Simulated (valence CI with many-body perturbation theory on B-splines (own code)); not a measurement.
Results of a calculation; reference values are marked as such.
A CI+MBPT run for Hs85+

Method: valence CI with perturbative core correlation (CI+MBPT): five valence electrons over a frozen Dirac-Fock core [Ar], radial functions for each j: 6 s, 6 p, 5 d, 5 f, 1 g, with the one-electron correlation potential Σ1 (screened to all orders), the two-electron term Σ2, the three-electron term Σ3, Breit, model QED; selected single and double excitations, second order for the rest, scaled by the run's own slope (own B-spline code, finite nucleus).

Command, and the settings that its task file holds:

```sh
python run_cv.py task.json out
```

```
atom Hs  Z=108  mass_number=269  rms_radius_fm=5.9666
core [Ar]
valence 3d5
avg = 1
basis = S
breit = 1
cap = 10000
capref = 1200
cscale = 1
de = 0.0
dress = 0
eps = 2e-08
extrap = 1
h = 0.27
hh = 1
l2 = 3
lcore = 6
maxit = 60
n2 = 5
natural = 1
nlev = 20
nno = [3, 3, 3, 3, 1]
nroot = 26
nsp = [3, 3, 2, 2, 0]
pt2 = 1
qed = 1
rpa = 1
s1 = -1
s2 = 1
s3 = 1
screen = 1
tol = 2e-05
whole = 1
```

It took 16 s on 1 thread of Arm Neoverse V2 (shared host).

Log. The first blocks belong to the next ion, which gives the ionisation energy. Fields: 2J, parity (1 odd), roots, reference size, generating configurations, candidates as configurations/state functions, variational space P, stored matrix elements, Davidson steps; e2 is the range of second-order energies in hartree. The first line gives the box (bohr), its intervals, the orbitals and the steps of their self-consistent field. Window is the range of levels sought, series limit the energy at which the first omitted orbital would enter, core excitation an estimate of the first excitation out of the core, left out the lowest levels not solved, and shifts from estimates the range by which levels moved from their first estimate, all in cm⁻¹.

```
rmax 1.3 intervals 53 orbitals 40 references ['3d5', '3d4 4s', '3d4 4p'] scf 3 t 0.6
2J=0 par=0 roots 2 ref 17 generators 2 cand 1145/2051 P 570/1000 nnz 0 it 0
2J=0 par=0 roots 2 ref 17 generators 4 cand 588/1068 P 1025/1868 nnz 0 it 4
   second order: generators 4 cand 133/200 e2 -0.00000 -0.00000
reference levels 556, estimated 10, window 3395557 1/cm; series limit 63826156, core excitation 4244447
2J=5 par=0 roots 3 ref 81 generators 3 cand 1367/16541 P 347/3599 nnz 3.6e+06 it 5
2J=5 par=0 roots 3 ref 81 generators 4 cand 1270/15513 P 874/9980 nnz 2.4e+07 it 7
   second order: generators 5 cand 1521/28148 e2 -0.00028 -0.00009
2J=11 par=0 roots 1 ref 35 generators 1 cand 733/8369 P 378/3520 nnz 3.5e+06 it 4
2J=11 par=0 roots 1 ref 35 generators 3 cand 1022/9541 P 875/8817 nnz 2e+07 it 5
   second order: generators 3 cand 525/4244 e2 -0.00002 -0.00002
2J=7 par=0 roots 2 ref 72 generators 2 cand 1383/16818 P 290/3586 nnz 3.6e+06 it 4
2J=7 par=0 roots 2 ref 72 generators 3 cand 1280/15799 P 776/9970 nnz 2.5e+07 it 5
   second order: generators 4 cand 1961/37380 e2 -0.00020 -0.00018
2J=3 par=0 roots 2 ref 67 generators 2 cand 1355/12858 P 368/3588 nnz 3.3e+06 it 4
2J=3 par=0 roots 2 ref 67 generators 3 cand 1253/11836 P 939/9997 nnz 2.4e+07 it 5
   second order: generators 5 cand 2595/45875 e2 -0.00007 -0.00005
2J=9 par=0 roots 1 ref 56 generators 2 cand 1302/14477 P 297/3552 nnz 3.6e+06 it 4
2J=9 par=0 roots 1 ref 56 generators 2 cand 1215/13464 P 777/9998 nnz 2.5e+07 it 5
   second order: generators 3 cand 735/7018 e2 -0.00007 -0.00007
2J=1 par=0 roots 1 ref 39 generators 2 cand 1114/6107 P 600/3542 nnz 3.1e+06 it 4
2J=1 par=0 roots 1 ref 39 generators 2 cand 959/5096 P 1059/6586 nnz 1e+07 it 4
   second order: generators 3 cand 1667/14511 e2 -0.00002 -0.00002
left out: unestimated 6536049, estimated none, shifts from estimates -156 to 16
operators 0.9
```

The Davidson iterations converged. The settings are bad on purpose, so the numbers may not be properties of the ion.

The last digits are not significant, and no measured levels were compared; by estimate large intervals hold to a few tenths of a per cent, small ones and those within an open d or f shell to about a per cent. The list stops below the first excitations out of the core. Only levels of the ground parity were solved; by the run's estimate the other parity begins above the list, which can be wrong where configurations are misplaced.

| Quantity | Value |
| --- | --- |
| Valence energy | -2396.836 hartree |
| Ionisation energy | 12247 eV (NIST: 12250 ± 220 eV (theoretical)) |
| Reference configurations for the orbitals | 3d5, 3d4 4s, 3d4 4p |
| Radial orbitals | 40 |
| Box radius | 1.333 bohr |
| Largest variational space | 9998 |
| Lowest levels | (3d3/2^4 3d5/2) J=5/2 0.00, (3d3/2^3 3d5/2^2) J=5/2 398.50, (3d3/2^3 3d5/2^2) J=11/2 412.57, (3d3/2^3 3d5/2^2) J=7/2 414.05, (3d3/2^3 3d5/2^2) J=3/2 419.80 eV |

Levels are named by their leading jj configuration (3d3/2^4 stands for four electrons in 3d with j = 3/2), which in mixed levels can hold well under half, so a name can repeat and another be missing.
